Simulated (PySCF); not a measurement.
C2H12Ge2OSi.
Numbering: `[CH3:1][CH2:2][O:3][Ge@H:4]([SiH3:5])[GeH3:6]` (hydrogens: H7, H8, H9 on C1; H10, H11 on C2; H12 on Ge4; H13, H14, H15 on Si5; H16, H17, H18 on Ge6)

Cartesian coordinates in Å at the PBE0-D3(BJ)/def2-SVP level; atoms count from 1:
```xyz
18
C2H12Ge2OSi angstrom
C     -3.0213   -0.3878    0.0019
C     -1.5924   -0.7853    0.2916
O     -0.7754    0.3567    0.2362
Ge     0.9808    0.2045    0.5813
Si     1.8057    2.4291    0.3847
Ge     1.9414   -1.3628   -1.0183
H     -3.3681    0.3526    0.7380
H     -3.0968    0.0647   -0.9981
H     -3.6879   -1.2627    0.0423
H     -1.5295   -1.2698    1.2879
H     -1.2599   -1.5466   -0.4455
H      1.1356   -0.3611    2.0179
H      1.0339    3.3519    1.2690
H      3.2465    2.4487    0.7844
H      1.6896    2.8776   -1.0351
H      1.5184   -2.8119   -0.7111
H      3.4800   -1.2880   -0.9752
H      1.4710   -0.9986   -2.4383
```

All values: PBE0/pcSseg-1 and wB97X-D/def2-SVPD (PySCF, non-relativistic), on one gas-phase PBE0-D3(BJ)/def2-SVP geometry that isn't relaxed in the solvent. The solvent is an IEF-PCM continuum (Bondi radii, 1.10 Å for H, scaled by 1.2). Specific hydrogen bonds and non-electrostatic terms are outside this model. Spin–orbit coupling is left out although an atom past zinc is present.

Gas phase at PBE0/pcSseg-1: HOMO -7.37 eV, LUMO -0.44 eV, dipole 0.78 D.

Problem. What does the continuum do to the energy, the frontier levels and the dipole at PBE0/pcSseg-1 in dichloromethane?

Solution. 
```csv
solvent,ε,E(solvent) − E(gas) (kcal/mol),polarisation term (kcal/mol),distortion of the solute (kcal/mol),HOMO (eV),LUMO (eV),dipole (D)
dichloromethane,8.93,-1.95,-2.18,0.23,-7.32,-0.33,1.16
```

The first energy column is the sum of the next two and covers electrostatics alone.

Problem. Give the dipole vector in the frame of the coordinates (D, pointing from negative to positive charge), gas and dichloromethane.

Solution. Gas (0.31, -0.66, 0.27), solvent (0.55, -0.96, 0.36). Its length changes by +50 % and its direction by 5°.

Problem. Which Hirshfeld charges (PBE0/pcSseg-1) respond most in dichloromethane (means over atoms taken as equivalent)?

Solution. 
| atoms | environment | gas (e) | solvent (e) | change |
| --- | --- | --- | --- | --- |
| O3 | oxygen bonded to C and Ge | -0.243 | -0.258 | -0.015 |
| H11 | methylene hydrogen | +0.024 | +0.028 | +0.004 |
| H10 | methylene hydrogen | +0.027 | +0.031 | +0.004 |
| Ge6 | germanium bonded to Ge and 3 H | +0.193 | +0.196 | +0.003 |
| C1 | methyl carbon | -0.121 | -0.124 | -0.003 |
| H12 | Ge–H hydrogen | -0.075 | -0.073 | +0.002 |

Gas phase at wB97X-D/def2-SVPD: HOMO -9.14 eV, LUMO 1.18 eV, dipole 0.81 D.

Problem. What does the continuum do to the energy, the frontier levels and the dipole at wB97X-D/def2-SVPD in dichloromethane?

Solution. 
```json
{"solvent": "dichloromethane", "ε": "8.93", "E(solvent) − E(gas) (kcal/mol)": "-2.00", "polarisation term (kcal/mol)": "-2.29", "distortion of the solute (kcal/mol)": "0.29", "HOMO (eV)": "-9.08", "LUMO (eV)": "1.29", "dipole (D)": "1.28"}
```

Problem. How does the static polarisability (wB97X-D/def2-SVPD, frozen core, with the continuum's full static response) change?

Solution. 
```csv
medium,isotropic (au),principal values (au),⟨r²⟩ of the electrons (bohr²)
gas,127.6,"107.9, 131.4, 143.6",2058.9
dichloromethane,168.5,"149.1, 167.1, 189.3",2058.5
```

The isotropic value in dichloromethane is 1.32 times the gas-phase one; no cavity-field correction is applied. ⟨r²⟩ is taken about the centre of nuclear charge.

wB97X-D is run here without its empirical dispersion term; that term would change no orbital, density or response property at a fixed geometry.

Wall time of the runs with 18 atoms in the input: PBE0/pcSseg-1 NMR shielding (2 runs), 65 to 82 s each; TDDFT wB97X-D/def2-SVPD (2 runs), 96 s to 5.3 min each. They ran on one thread of Arm Neoverse V1. This isn't a like-for-like benchmark. The hosts were shared with other jobs, which can slow a run.
